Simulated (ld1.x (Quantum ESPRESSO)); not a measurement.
# PBEsol TM semilocal dataset for molybdenum, scalar-relativistic all-electron reference.

* Element: Mo
* Generator: ld1.x (Quantum ESPRESSO) 7.5
* Type: norm-conserving Troullier–Martins (semilocal form)
* Functional: PBEsol
* Relativity: scalar-relativistic
* Frozen core: [Ar] 3d10
* Valence charge: 14
* Reference configuration: 4s2 4p6 4d5 5s1 5p0
* Partial waves: 4s (bound): rc 1.35 bohr; 4d (bound): rc 1.65 bohr; 4p (bound): rc 1.20 bohr
* Local potential: the p channel
* Core correction: Bessel-smoothed model core inside 1.10 bohr

Occupied shells without a wave of their own: 5s. They enter only through the test configuration that unscreens the potential, and ld1.x also counts them in the model core charge.

Question: Estimate the cutoffs (Ry, on a coarse ladder) from which the occupation-weighted sum of valence levels, in a spherical-Bessel basis at the reference potential, stays within 10 and 1 mRy of its value at 400 Ry.

Answer: 100 Ry and 140 Ry.

Question: Tests: 4s2 4p6 4d5 5s0 5p0; 4s2 4p6 4d4 5s0 5p0; 4s2 4p6 4d3 5s0 5p0; 4s2 4p6 4d4 5s1 5p1; 4s1 4p6 4d5 5s1 5p0; 4s2 4p6 4d5 5s0 5p1; 4s2 4p6 4d4 5s1 5p0. Which has the largest error in its energy relative to the reference configuration, and how large is it?

Answer: 4s2 4p6 4d3 5s0 5p0, with -1017 meV (all-electron minus pseudo) on +49.08 eV.

ld1.x takes every shell without a wave as core, so the model core holds the 5s electrons as well and exchange and correlation see them twice. This cancels in the reference configuration, but the file is broken for other ones, and its errors say nothing about a proper core correction.

Cost: the run behind this took 1.3 s of wall time on one thread (processor not recorded).
